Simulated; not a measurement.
Cost and result up the ladder for RuCp(C5H4tBu) (C14H18Ru) (33 atoms). The state is a singlet with charge 0. Geometry: r2SCAN-D4/def2-SVP.

| atom | x (Å) | y (Å) | z (Å) |
| --- | --- | --- | --- |
| C1 | 3.4273 | 0.3036 | -0.3530 |
| C2 | 2.5875 | -0.2093 | -1.3990 |
| C3 | 1.9369 | -1.3909 | -0.9058 |
| C4 | 2.3696 | -1.6047 | 0.4468 |
| C5 | 3.2925 | -0.5583 | 0.7876 |
| C6 | -0.8061 | 0.6040 | 0.3577 |
| C7 | -1.8994 | -0.2237 | -0.2937 |
| C8 | -1.8305 | -1.6814 | 0.1810 |
| C9 | -1.7674 | -0.1846 | -1.8215 |
| C10 | -3.2566 | 0.3815 | 0.1168 |
| C11 | -0.1712 | 1.7764 | -0.1929 |
| C12 | 0.7037 | 2.3341 | 0.7984 |
| C13 | 0.6171 | 1.5158 | 1.9734 |
| C14 | -0.3107 | 0.4549 | 1.7042 |
| Ru15 | 1.3554 | 0.3189 | 0.3185 |
| H16 | 4.0629 | 1.1882 | -0.4171 |
| H17 | 2.4769 | 0.2140 | -2.3987 |
| H18 | 1.2534 | -2.0282 | -1.4692 |
| H19 | 2.0641 | -2.4268 | 1.0962 |
| H20 | 3.8078 | -0.4437 | 1.7426 |
| H21 | -2.6182 | -2.2789 | -0.3070 |
| H22 | -1.9810 | -1.7627 | 1.2695 |
| H23 | -0.8509 | -2.1236 | -0.0605 |
| H24 | -1.8956 | 0.8366 | -2.2145 |
| H25 | -0.7769 | -0.5499 | -2.1373 |
| H26 | -2.5406 | -0.8169 | -2.2879 |
| H27 | -3.3820 | 0.3606 | 1.2114 |
| H28 | -4.0878 | -0.1850 | -0.3355 |
| H29 | -3.3360 | 1.4303 | -0.2119 |
| H30 | -0.3279 | 2.1790 | -1.1937 |
| H31 | 1.3212 | 3.2253 | 0.6802 |
| H32 | 1.1569 | 1.6740 | 2.9077 |
| H33 | -0.5945 | -0.3284 | 2.4073 |

The program on 2 threads of AMD EPYC 7R13 on a shared host and a share (18 GiB) of an NVIDIA H100 80GB HBM3. Times are rough, and most runs start from the orbitals of an earlier one. ωB97X-V/def2-TZVP serves as the yardstick here, not as an exact answer. Differences are given only for rows in sets of like size (and for xTB, whose basis is part of the method), since another set adds its own error. Binding counts from free atoms at the same level (C triplet, Ru quintet, H doublet; other spins of the atoms weren't run), without zero-point energy or a counterpoise term.

In the def2 sets Ru takes a core potential; there is no spin–orbit coupling. Correlated methods freeze 14 core orbitals; core or outer-core shells of Ru are correlated, in sets that lack core-valence functions. The rows differ in basis, and correlated rows in double-zeta sets carry the largest basis error. Single mean-field runs in def2-TZVP are fitted with def2-universal-jkfit. No other spin state of charge 0 was run. Another isomer (singlet) lies 0.33 eV lower at PBE0-D4/def2-TZVP; other spin states weren't run for this one.

Correlated methods converge slowly with the basis, most of all in double-zeta sets.

| level | functions | binding energy per atom (eV) | difference from ωB97X-V/def2-TZVP (eV) | remarks |
| --- | --- | --- | --- | --- |
| PBE-D4/def2-SVP | 317 | 4.92 | – | – |
| PBE0-D4/def2-TZVP | 582 | 4.77 | 0.05 | – |
| PBE0-D4/def2-SVP | 317 | 4.83 | – | – |
| CCSD(T)/def2-SVP | 317 | 4.56 | – | test for broken spin undecided |
| r2SCAN-D4/def2-TZVP | 582 | 4.74 | 0.02 | – |
| PBE-D4/def2-TZVP (with forces) | 582 | 4.86 | 0.15 | – |
| MP2/def2-TZVP | 582 | 4.73 | 0.02 | test for broken spin undecided |
| ωB97X-V/def2-TZVP | 582 | 4.72 | 0.00 | – |

(1) Estimate how long each takes.

Answers

(1) PBE0-D4/def2-SVP 2.7 s; PBE-D4/def2-SVP 2.7 s; r2SCAN-D4/def2-TZVP 3.8 s; PBE0-D4/def2-TZVP 4.3 s; PBE-D4/def2-TZVP (with forces) 5.5 s; ωB97X-V/def2-TZVP 6 s; MP2/def2-TZVP 6 s; CCSD(T)/def2-SVP 25 s. On shared hardware such times vary by a factor of up to 3.
